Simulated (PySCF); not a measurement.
Ligands exchanged one at a time, Al H-OH. All species are isolated molecules in the gas phase. One relaxed conformer stands for each flexible species; it need not be the lowest. Strings in code marks are SMILES.

The S1–T1 gap (TDA) from two functionals at the same geometries (TPSSh-D3(BJ)/def2-TZVP), both in PySCF: PBE-D3(BJ)/def2-TZVP and TPSSh-D3(BJ)/def2-TZVP. Excitations are Tamm–Dancoff values on a coarser integration grid. The basis has no diffuse functions, so Rydberg states are missing or too high.

```tsv
species	PBE-D3(BJ)/def2-TZVP (eV)
1 of 3 H replaced by OH (`[OH][AlH2]`)	0.37
2 of 3 H replaced by OH (`[OH][AlH][OH]` (H–O–Al–O torsion 0°, O–Al–O–H torsion 1°))	0.28
3 of 3 H replaced by OH (`[OH][Al]([OH])[OH]`)	0.24
```

What does TPSSh-D3(BJ)/def2-TZVP give for each?


- 1 of 3 H replaced by OH (`[OH][AlH2]`): 0.39
- 2 of 3 H replaced by OH (`[OH][AlH][OH]` (H–O–Al–O torsion 0°, O–Al–O–H torsion 1°)): 0.30
- 3 of 3 H replaced by OH (`[OH][Al]([OH])[OH]`): 0.26
Over these rows, drawn at random from the members with no instability flagged (it was tested for open shells, ions and some series alone), PBE minus TPSSh-D3(BJ): about -0.02 eV in each.
